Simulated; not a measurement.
Computed order of ionisation of mendelevium. At each step one electron was removed from each of the four highest sub-shells of the ion before, moves of one valence electron (up to charge 6) and the configuration listed by NIST were tried, and the lowest configuration was kept. Level of theory: Dirac Kohn-Sham, PBE, spin-unpolarised, spherical densities, finite nucleus; Fermi nuclear charge, rms radius of each element as measured or else 0.836 A^(1/3) + 0.57 fm (a radial shooting solver on a logarithmic mesh with Libxc functionals). Sub-shells are occupied by j as written (lower j first in brackets).

| species | lowest configuration found | NIST configuration | margin to the next tried (eV) | IE (eV) | NIST IE (eV) | kind |
|---|---|---|---|---|---|---|
| Md | [Rn] 5f(5/2: 6, 7/2: 7) 7s2 | same | 2.897 | 6.815 | 6.6 | semi-emp. |
| Md+ | [Rn] 5f(5/2: 6, 7/2: 7) 7s1 | same | 0.409 | 12.766 | 12.4 | semi-emp. |
| Md2+ | [Rn] 5f(5/2: 6, 7/2: 7) | same | 5.312 | 26.587 | 24.3 | semi-emp. |
| Md3+ | [Rn] 5f(5/2: 6, 7/2: 6) | same | 2.270 | 42.632 | 40.0 | semi-emp. |
| Md4+ | [Rn] 5f(5/2: 6, 7/2: 5) | same | 2.389 | 60.089 | 54 | theory |
| Md5+ | [Rn] 5f(5/2: 6, 7/2: 4) | same | 2.511 | 78.749 | 76 | theory |
| Md6+ | [Rn] 5f(5/2: 6, 7/2: 3) | same | 2.634 | 98.476 | 96 | theory |
| Md7+ | [Rn] 5f(5/2: 6, 7/2: 2) | same | 2.759 | 119.17 | 115 | theory |
| Md8+ | [Rn] 5f(5/2: 6, 7/2: 1) | same | 0.793 | 137.54 | 144 | theory |
| Md9+ | [Hg] 5f(5/2: 6, 7/2: 1) 6p(1/2: 2, 3/2: 3) | [Rn] 5f(5/2: 6, 7/2: 0) lies 3.218 eV higher | 3.218 | 153.65 | 162 | theory |
| Md10+ | [Hg] 5f(5/2: 6, 7/2: 1) 6p(1/2: 2, 3/2: 2) | differs (not computed) | 5.280 | 170.06 | 187 | theory |
| Md11+ | [Hg] 5f(5/2: 6, 7/2: 1) 6p(1/2: 2, 3/2: 1) | differs (not computed) | 7.465 | 186.76 | 215 | theory |
| Md12+ | [Hg] 5f(5/2: 6, 7/2: 1) 6p(1/2: 2, 3/2: 0) | same | 9.775 | 215.94 | 240 | theory |
| Md13+ | [Hg] 5f(5/2: 6, 7/2: 0) 6p(1/2: 2, 3/2: 0) | same | 3.226 | 243.87 | 260 | theory |

Reference values: NIST Atomic Spectra Database (exp. = measured, semi-emp. = semi-empirical, theory = theoretical value adopted there). Spin polarisation and multiplet splitting are left out, so open shells lie too high by an amount that depends on their filling. Tried without a valid solution: [Rn] 5f14 7s1.

Beside tabulated values, note that spin-unpolarised runs miss the spin-polarisation part of the exchange energy of open shells.

Timing: 15 timed runs behind this needed 0.21 to 4.5 s of wall time each (median 0.22 s), on one thread (processor not recorded).
